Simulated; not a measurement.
PBE against CCSD(T) for [BaCl]+. Each level is taken at its own relaxed geometries (where no basis is named, def2-TZVP with def2 ECPs; correlated levels with the program's default frozen cores; DFT functionals carry a dispersion term only where D3 is named).

The structure compared is the lowest at CCSD(T) among those that both levels reach and that pass the checks made (modes over 15 cm⁻¹, clear bonding, no singlet with degenerate open orbitals and, where defined, T1 under 0.022 for singlets or 0.03 for open shells and <S²> within 0.1 of the pure value). Its geometry at CCSD(T):

```xyz
2

Ba    -0.7639    -0.7659    -0.7240
Cl     0.7639     0.7659     0.7240
```
Charge +1, spin multiplicity 1.

```json
[
 {"quantity": "mean Cl–Ba bond of the singlet (Å)", "PBE": "2.578", "r2SCAN": "2.590", "r2SCANh": "2.587", "B3LYP (VWN5)": "2.598", "PBE0": "2.572", "CAM-B3LYP": "2.589", "MP2": "2.597", "CCSD(T)": "2.603", "PBE − CCSD(T)": "-0.026"},
 {"quantity": "highest mode of the singlet (cm⁻¹)", "PBE": "330", "r2SCAN": "332", "r2SCANh": "333", "B3LYP (VWN5)": "327", "PBE0": "336", "CAM-B3LYP": "333", "MP2": "331", "CCSD(T)": "328", "PBE − CCSD(T)": "+2"}
]
```

Singlets are restricted at MP2, CCSD(T). Singlets are unrestricted at PBE, r2SCAN, r2SCANh, B3LYP (VWN5), PBE0, CAM-B3LYP. CCSD(T) started from a stationary point reached with r2SCANh/def2-TZVP with def2 ECPs; MP2 started from a stationary point reached with r2SCANh/def2-TZVP with def2 ECPs. Multiplicity 3 is left out (a loose contact at CCSD(T)). 

CCSD(T) is a level with limits of its own, so these are differences from it and not errors. Differences are taken before rounding.
Spin–orbit coupling is left out, which matters for heavy atoms.
CCSD(T): Frozen orbitals beyond the core potentials: 5.
Bonds are judged by distance (1.2 times the sum of covalent radii, 1.32 for bridging hydrogen, 1.5 where pieces are held stiffly; atoms across a flat four-ring of two O, N, S or halogen bridges, and doubly bridged s-block atoms, are not joined).
